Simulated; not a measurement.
The berkelium ion Bk4+, 93 electrons, occupied as [Rn] 5f7. Calculated with a radial shooting solver on a logarithmic mesh with Libxc functionals: Dirac Kohn-Sham, LDA (Slater exchange, Perdew-Wang correlation), spin-unpolarised, spherical densities, finite nucleus; open shells fill j = l - 1/2 first; Fermi nuclear charge, rms radius 5.82 fm (estimated from 0.836 A^(1/3) + 0.57 fm).

Spin-orbit splittings of the eigenvalues, e(l+1/2) - e(l-1/2), with zeta = 2 splitting/(2l+1) and mean radii in bohr:

\begin{tabular}{lrrrrr}
shell & occ. & splitting (eV) & zeta (eV) & <r> j=l-1/2 & <r> j=l+1/2 \\ \hline
2p & 6 & 4991 & 3327 & 0.04178 & 0.05271 \\
3p & 6 & 1166 & 777.1 & 0.1271 & 0.1467 \\
3d & 10 & 229.3 & 91.70 & 0.1261 & 0.1318 \\
4p & 6 & 312.3 & 208.2 & 0.2910 & 0.3290 \\
4d & 10 & 56.35 & 22.54 & 0.3235 & 0.3346 \\
4f & 14 & 15.34 & 4.382 & 0.3190 & 0.3243 \\
5p & 6 & 79.24 & 52.83 & 0.6209 & 0.7010 \\
5d & 10 & 11.86 & 4.745 & 0.7708 & 0.7982 \\
5f & 7 & 1.682 & 0.4805 & 1.105 & 1.131 \\
6p & 6 & 13.99 & 9.324 & 1.427 & 1.640 \\
6d & 0 & 1.330 & 0.5322 & 2.128 & 2.203 \\
6f & 0 & 0.1317 & 0.03762 & 3.832 & 3.874 \\
7p & 0 & 3.096 & 2.064 & 3.150 & 3.504 \\
\end{tabular}

The calculation behind this needed 0.28 s of wall time on one thread (processor not recorded).
